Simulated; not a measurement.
Valence configurations of Cm IV (all share [Rn]). Calculated with a radial shooting solver on a logarithmic mesh with Libxc functionals: scalar-relativistic Kohn-Sham, PBE, spin-polarised, spherical densities, finite nucleus; open shells are filled with parallel spins first (spin-orbit coupling, left out, can overturn this in heavy ions); Fermi nuclear charge, rms radius 5.8153 fm. Energies are relative to 5f7; eigenvalues in eV for spin up.

valence,E (eV),moment (Bohr magnetons),e(5f),e(6d),e(7p),e(7s)
5f7,0.000,7,-32.270,-,-,-
5f6.5 6d0.5,4.623,7,-34.347,-24.554,-,-
5f6.5 7p0.5,8.255,7,-35.999,-,-18.259,-
5f6 7s1,10.670,7,-38.414,-,-,-25.792
5f6 7p1,17.801,7,-39.795,-,-19.465,-
5f5.5 7s1.5,18.220,6,-41.600,-,-,-26.554
5f5 6d2,22.263,7,-40.722,-27.076,-,-
5f5 7s2,26.762,5,-44.848,-,-,-27.279
5f5 6d1 7p1,31.292,7,-44.154,-29.409,-20.036,-
5f5 7p2,40.930,7,-47.529,-,-21.641,-

NIST lists [Rn] 5f7 as the ground configuration; this level of theory agrees among the configurations tried. The energies are those of spherical high-spin densities, not of single terms.

Time and hardware: 10 timed runs behind this took 0.26 to 0.33 s of wall time each (median 0.29 s), on one thread (processor not recorded).
